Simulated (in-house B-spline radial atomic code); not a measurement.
Successive ionisation energies of polonium; each step leads to the configuration of the next row (after the last: bare). Dirac energy differences include first-order Breit, QED and recoil terms. NIST's values go from ground level to ground level; the uncertainty of those that are theory runs from under 0.1 % in few-electron ions to several per cent in heavy many-electron ones. Computed with a radial B-spline atomic code at the basis-set limit: Dirac-Hartree-Fock, jj configuration that fills j = l - 1/2 first, finite nuclei.

A number in brackets counts the electrons of a j subshell.

| ion | configuration | ionisation energy (eV) | tabulated value (eV) | tabulated kind | computed minus tabulated (eV) | highest orbital | largest mean radius (bohr) |
| --- | --- | --- | --- | --- | --- | --- | --- |
| Po78+ | [He] 2s2 2p1/2(2) | 24857.0 | 24860 | tabulated theory | -3 | 2p1/2 | 0.062737 |
| Po79+ | [He] 2s2 2p1/2(1) | ? | ? | tabulated theory | ? | ? | ? |
| Po80+ | [He] 2s2 | 25986.9 | 25990 | tabulated theory | -3 | 2s1/2 | 0.062187 |
| Po81+ | [He] 2s1 | ? | ? | tabulated theory | ? | ? | ? |
| Po82+ | 1s2 | 105056.9 | 105064.3 | tabulated theory | -7 | 1s1/2 | 0.015458 |
| Po83+ | 1s1 | 106981.6 | 106983.4 | tabulated theory | -2 | 1s1/2 | 0.015373 |

(1) Fill in the row of Po79+.

(2) Fill in the row of Po81+.

(3) Where is the largest jump?

Results:

(1) ionisation energy (eV): 25355.0; tabulated value (eV): 25360; computed minus tabulated (eV): -5; highest orbital: 2p1/2; largest mean radius (bohr): 0.062462.

(2) ionisation energy (eV): 26389.6; tabulated value (eV): 26390.4; computed minus tabulated (eV): -1; highest orbital: 2s1/2; largest mean radius (bohr): 0.061942.

(3) From Po81+ to Po82+, by a factor of 3.98 (26390 to 105060 eV); the highest orbital goes from 2s1/2 to 1s1/2.

Time and hardware: 6 timed runs behind this took 0.09 to 0.34 s of wall time each (median 0.15 s), on one thread (processor not recorded).
